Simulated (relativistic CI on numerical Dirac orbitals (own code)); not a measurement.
# Level scheme of Md XIX

Method of calculation: Dirac-Coulomb-Breit CI, orbitals from a KLI potential per configuration, QED by a radiative potential, unscaled Slater integrals (own radial code, finite nucleus).

CI space (outside the closed core [Xe] 4f14 5d10): 5f3.6s2, 5f2.6s2.6p, 5f5, 5f4.6s, 5f3.6s.6p, 5f2.6s.6p2, 5f2.6s2.5g, 5f.6s2.6p.6d, 5f2.6s2.6d, 5f.6s2.6p.7s, 5f2.6s2.7s, 5f.6s2.6p2, 6s2.6p3, 5f.6s.6p3, 6s2.5g.6p2, 6s2.6p2.6d, 6s2.6p2.7s. Double excitations out of closed p, d and f shells are left out; levels of such configurations are missing from the list, as are those of other unlisted configurations, and high levels can miss mixing partners.

The lowest level is 5f3.6s2 4I°_9/2, with 73 % of that term; Hund's rules for 5f3.6s2 give 4I° with J = 9/2, in agreement.

| No. | Configuration | Term | J | E (cm⁻¹) | % | Landé g | Lifetime (s) |
| --- | --- | --- | --- | --- | --- | --- | --- |
| 1 | 5f3.6s2 | 4I° | 9/2 | 0.0 | 73 | 0.781 |  |
| 2 | 5f3.6s2 | 4F° | 3/2 | 18754.5 | 39 | 0.785 |  |
| 3 | 5f3.6s2 | 4I° | 11/2 | 20987.3 | 91 | 0.974 | 3.16e-03 |
| 4 | 5f3.6s2 | 4G° | 5/2 | 32143.3 | 46 | 0.793 | 9.70e-02 |
| 5 | 5f3.6s2 | 2G° | 9/2 | 33734.2 | 34 | 1.009 | 3.72e-03 |
| 6 | 5f3.6s2 | 4I° | 13/2 | 35644.0 | 75 | 1.067 | 9.42e-03 |
| 7 | 5f3.6s2 | 4S° | 3/2 | 38322.3 | 45 | 1.384 | 7.39e-03 |
| 8 | 5f3.6s2 | 4F° | 5/2 | 39937.7 | 58 | 0.934 | 6.37e-03 |
| 9 | 5f3.6s2 | 2G° | 7/2 | 41458.6 | 49 | 1.022 | 1.88e-02 |
| 10 | 5f3.6s2 | 4I° | 15/2 | 47082.6 | 53 | 1.122 | 3.20e-02 |
| 11 | 5f3.6s2 | 4G° | 7/2 | 49743.3 | 64 | 1.063 | 5.29e-03 |
| 12 | 5f2.6s2.6p | 4I° | 9/2 | 51273.9 | 52 | 0.845 |  |
| 13 | 5f3.6s2 | 2H° | 11/2 | 54473.5 | 45 | 1.079 | 9.77e-03 |
| 14 | 5f3.6s2 | 2K° | 13/2 | 55933.8 | 67 | 0.985 | 1.92e-03 |
| 15 | 5f3.6s2 | 4D° | 3/2 | 57183.3 | 30 | 1.006 | 4.93e-03 |
| 16 | 5f3.6s2 | 4F° | 9/2 | 58231.4 | 46 | 1.136 | 5.05e-03 |
| 17 | 5f3.6s2 | 2D° | 5/2 | 58343.5 | 39 | 1.148 | 4.36e-03 |
| 18 | 5f3.6s2 | 2P° | 1/2 | 58435.1 | 56 | 0.385 | 3.41e-03 |
| 19 | 5f3.6s2 | 2G° | 7/2 | 64520.5 | 32 | 0.981 | 3.57e-03 |
| 20 | 5f3.6s2 | 4G° | 9/2 | 65305.6 | 63 | 1.088 | 2.36e-03 |
| 21 | 5f3.6s2 | 2L° | 15/2 | 67302.2 | 53 | 1.046 | 3.24e-03 |
| 22 | 5f2.6s2.6p | 4G° | 5/2 | 67961.4 | 49 | 0.739 | 1.83e-02 |
| 23 | 5f3.6s2 | 2D° | 3/2 | 68384.1 | 35 | 1.219 | 2.37e-03 |
| 24 | 5f3.6s2 | 2H° | 11/2 | 69196.4 | 67 | 1.043 | 3.61e-03 |
| 25 | 5f2.6s2.6p | 4H° | 7/2 | 69269.6 | 26 | 0.901 | 4.40e-03 |
| 26 | 5f3.6s2 | 2D° | 5/2 | 74941.2 | 66 | 1.170 | 2.63e-03 |
| 27 | 5f3.6s2 | 4G° | 11/2 | 78356.0 | 47 | 1.132 | 3.43e-03 |
| 28 | 5f2.6s2.6p | 2D° | 3/2 | 78428.8 | 30 | 0.891 | 6.96e-03 |
| 29 | 5f3.6s2 | 4D° | 1/2 | 79018.3 | 53 | 0.276 | 4.16e-03 |
| 30 | 5f3.6s2 | 2H° | 9/2 | 80831.5 | 51 | 1.050 | 2.62e-03 |
| 31 | 5f3.6s2 | 2I° | 13/2 | 83205.8 | 82 | 1.066 | 4.84e-03 |
| 32 | 5f3.6s2 | 4D° | 7/2 | 83388.5 | 78 | 1.365 | 4.61e-03 |
| 33 | 5f2.6s2.6p | 4H° | 9/2 | 85172.5 | 26 | 1.037 | 5.00e-03 |
| 34 | 5f2.6s2.6p | 4I° | 11/2 | 87176.0 | 38 | 1.024 | 1.26e-03 |
| 35 | 5f2.6s2.6p | 4G° | 7/2 | 88695.2 | 32 | 1.041 | 6.43e-03 |
| 36 | 5f3.6s2 | 2L° | 17/2 | 89566.7 | 100 | 1.057 | 5.50e-03 |
| 37 | 5f3.6s2 | 2F° | 5/2 | 90222.5 | 32 | 0.973 | 1.48e-03 |
| 38 | 5f3.6s2 | 2D° | 3/2 | 90913.7 | 47 | 0.924 | 1.57e-03 |
| 39 | 5f3.6s2 | 2K° | 15/2 | 92035.8 | 53 | 1.035 | 1.52e-03 |
| 40 | 5f3.6s2 | 2G° | 9/2 | 92146.1 | 46 | 1.105 | 1.83e-03 |
| 41 | 5f3.6s2 | 4D° | 5/2 | 94819.1 | 27 | 1.157 | 2.22e-03 |
| 42 | 5f2.6s2.6p | 2H° | 9/2 | 98538.6 | 24 | 1.037 | 2.01e-03 |
| 43 | 5f2.6s2.6p | 2F° | 7/2 | 98554.3 | 27 | 1.070 | 2.14e-03 |
| 44 | 5f3.6s2 | 2D° | 3/2 | 104007.0 | 49 | 1.070 | 1.17e-03 |
| 45 | 5f3.6s2 | 2H° | 11/2 | 104288.8 | 28 | 1.116 | 1.74e-03 |

Energies count from the lowest computed level; ° marks odd parity; lifetimes are radiative, by E1, M1, E2, M2, E3 decay to levels of this space only; some are left blank where a channel outside the calculation adds to the decay or the decay crosses a small, uncertain gap.

The mean weight of the leading LS term, summed over parents, in these 45 levels is 49 %, and that of the leading jj configuration (from the same eigenvectors) 74 %, so jj coupling describes them better and the LS labels are nominal.

At this charge transitions that keep the count of f electrons are usually good to a few per cent. Terms inside the open d or f shell come out 10 to 20 % too wide with unscaled integrals. Levels that differ in their count of f electrons can be misplaced by several ten thousand cm⁻¹, since the correlation energy of f electrons is missing or only estimated; rates across such gaps can be off by orders of magnitude.

LS names give the leading component of a level, which can be under half, so a name can repeat, a term be missing and a line seem to break the LS rules.

Time and hardware: the calculation behind this took 1.6 s of wall time on one thread of Intel Xeon 6975P-C (Granite Rapids). The host was shared with other jobs.
